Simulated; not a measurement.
Steps of a relaxation of C3H6BF (`BC1(F)CC1`) with RKS PBE0-D4/def2-TZVP.

```sh
$ dft run in.yaml --threads 4 --pin off --events-out ev --progress --plain --max-ram 10444MiB
```

```yaml
crystal:
  periodic: [false, false, false]
  atoms:
    - {symbol: B, position_ang: [-0.026541, 1.621372, 0.218667]}
    - {symbol: C, position_ang: [-0.344118, 0.246770, -0.368383]}
    - {symbol: F, position_ang: [-1.307044, 0.153325, -1.357478]}
    - {symbol: C, position_ang: [-0.329087, -0.976593, 0.577459]}
    - {symbol: C, position_ang: [0.725360, -0.851749, -0.462873]}
    - {symbol: H, position_ang: [0.833374, 1.690453, 1.076592]}
    - {symbol: H, position_ang: [-0.621084, 2.617482, -0.141330]}
    - {symbol: H, position_ang: [-1.164021, -1.667325, 0.382373]}
    - {symbol: H, position_ang: [-0.081745, -0.818841, 1.637808]}
    - {symbol: H, position_ang: [1.757308, -0.603081, -0.173455]}
    - {symbol: H, position_ang: [0.622897, -1.468913, -1.368879]}
basis:
  gaussian: {orbitals: def2-TZVP}
hamiltonian: {xc: pbe0, dispersion: d4}
relax: {f_tol: 0.005, max_steps: 150}
```

Positions (Å) and forces (eV/Å) along the path, 8 of 8 steps:

```xyz
11
step=1 energy=-6595.6441 eV
B    -0.027    1.621    0.219    0.002    0.133    0.029
C    -0.344    0.247   -0.368    0.224   -0.291    0.240
F    -1.307    0.153   -1.357    0.259    0.000    0.267
C    -0.329   -0.977    0.577   -0.169    0.049   -0.054
C     0.725   -0.852   -0.463   -0.047    0.062   -0.150
H     0.833    1.690    1.077   -0.333   -0.057   -0.339
H    -0.621    2.617   -0.141    0.240   -0.409    0.139
H    -1.164   -1.667    0.382    0.492    0.356    0.109
H    -0.082   -0.819    1.638   -0.127   -0.054   -0.618
H     1.757   -0.603   -0.173   -0.602   -0.110   -0.146
H     0.623   -1.469   -1.369    0.060    0.320    0.522
11
step=2 energy=-6595.6884 eV
B    -0.024    1.614    0.218    0.003    0.025    0.011
C    -0.342    0.246   -0.362    0.077   -0.234    0.096
F    -1.302    0.154   -1.348    0.072    0.010    0.074
C    -0.330   -0.972    0.574   -0.034    0.094   -0.074
C     0.720   -0.845   -0.461   -0.060    0.078   -0.024
H     0.826    1.676    1.065   -0.094   -0.013   -0.093
H    -0.609    2.598   -0.139    0.072   -0.117    0.036
H    -1.147   -1.663    0.381    0.132    0.114    0.030
H    -0.086   -0.811    1.620   -0.022   -0.021   -0.168
H     1.737   -0.593   -0.174   -0.163   -0.037   -0.029
H     0.621   -1.460   -1.352    0.016    0.100    0.142
11
step=3 energy=-6595.6935 eV
B    -0.024    1.607    0.219    0.008    0.008   -0.014
C    -0.343    0.242   -0.359    0.005   -0.041    0.030
F    -1.301    0.151   -1.344   -0.004    0.002    0.001
C    -0.330   -0.968    0.572   -0.014    0.029   -0.024
C     0.717   -0.839   -0.460   -0.005    0.017   -0.007
H     0.822    1.667    1.061    0.002   -0.001    0.009
H    -0.600    2.587   -0.142   -0.003    0.011   -0.001
H    -1.143   -1.657    0.380   -0.004   -0.017    0.002
H    -0.084   -0.809    1.613    0.003    0.001    0.009
H     1.728   -0.588   -0.171    0.008    0.001    0.004
H     0.622   -1.450   -1.348    0.004   -0.009   -0.009
11
step=4 energy=-6595.6936 eV
B    -0.022    1.608    0.217   -0.013    0.004    0.012
C    -0.344    0.242   -0.358   -0.003   -0.019    0.015
F    -1.302    0.151   -1.342   -0.005    0.003   -0.004
C    -0.331   -0.968    0.572   -0.007    0.013   -0.010
C     0.717   -0.838   -0.460    0.009   -0.001   -0.007
H     0.821    1.667    1.062    0.006    0.001   -0.002
H    -0.598    2.588   -0.144    0.007    0.004   -0.008
H    -1.141   -1.660    0.380   -0.001   -0.003    0.002
H    -0.084   -0.810    1.613    0.001    0.000    0.004
H     1.728   -0.587   -0.170    0.003    0.000    0.001
H     0.622   -1.450   -1.349    0.003   -0.002   -0.002
11
step=5 energy=-6595.6937 eV
B    -0.021    1.608    0.216   -0.001   -0.003    0.011
C    -0.350    0.241   -0.352   -0.001    0.000    0.009
F    -1.309    0.155   -1.337    0.016   -0.021    0.007
C    -0.332   -0.972    0.571    0.003    0.010   -0.006
C     0.716   -0.836   -0.460   -0.014    0.005   -0.006
H     0.821    1.668    1.063    0.005    0.000    0.003
H    -0.588    2.588   -0.156    0.000    0.020   -0.007
H    -1.139   -1.666    0.379   -0.008   -0.011   -0.003
H    -0.085   -0.817    1.613   -0.003    0.003    0.004
H     1.726   -0.582   -0.167    0.006    0.006    0.001
H     0.625   -1.445   -1.350   -0.003   -0.008   -0.012
11
step=6 energy=-6595.6938 eV
B    -0.021    1.608    0.216    0.013    0.000   -0.006
C    -0.354    0.240   -0.348   -0.022    0.030   -0.006
F    -1.312    0.154   -1.333    0.006   -0.013    0.002
C    -0.333   -0.974    0.571    0.007   -0.018    0.010
C     0.715   -0.833   -0.460    0.010   -0.008    0.004
H     0.820    1.668    1.064   -0.007   -0.002    0.001
H    -0.578    2.592   -0.164    0.001   -0.002    0.002
H    -1.137   -1.673    0.378    0.003    0.008   -0.002
H    -0.086   -0.820    1.613   -0.002   -0.001   -0.005
H     1.725   -0.577   -0.167   -0.003   -0.001   -0.002
H     0.626   -1.441   -1.351   -0.005    0.008    0.002
11
step=7 energy=-6595.6940 eV
B    -0.020    1.608    0.215   -0.005   -0.001   -0.005
C    -0.360    0.239   -0.343    0.002   -0.003   -0.001
F    -1.316    0.150   -1.329    0.001    0.001    0.004
C    -0.332   -0.977    0.572    0.001   -0.001   -0.002
C     0.715   -0.831   -0.458    0.000    0.001    0.003
H     0.817    1.665    1.067    0.000    0.002    0.001
H    -0.566    2.595   -0.175    0.002    0.002    0.000
H    -1.134   -1.677    0.376    0.000   -0.001    0.000
H    -0.086   -0.825    1.614    0.000   -0.001    0.000
H     1.724   -0.572   -0.166   -0.001   -0.001    0.000
H     0.625   -1.434   -1.353   -0.001    0.001   -0.001
11
step=8 energy=-6595.6940 eV
B    -0.019    1.609    0.214   -0.004   -0.001   -0.003
C    -0.364    0.239   -0.339    0.001    0.001    0.000
F    -1.321    0.149   -1.325    0.002    0.000    0.002
C    -0.333   -0.980    0.572    0.001    0.001   -0.001
C     0.714   -0.828   -0.458   -0.002    0.002    0.001
H     0.814    1.666    1.069    0.001    0.001    0.001
H    -0.556    2.597   -0.185    0.002   -0.003    0.001
H    -1.132   -1.682    0.375   -0.001    0.000    0.000
H    -0.087   -0.830    1.615    0.000    0.000    0.001
H     1.723   -0.568   -0.165    0.000   -0.001    0.000
H     0.626   -1.428   -1.354    0.000    0.000   -0.001
```

It took 20 s on 4 threads of an Arm Neoverse V2 on a shared host, with 0.44 GiB of host memory at the peak.
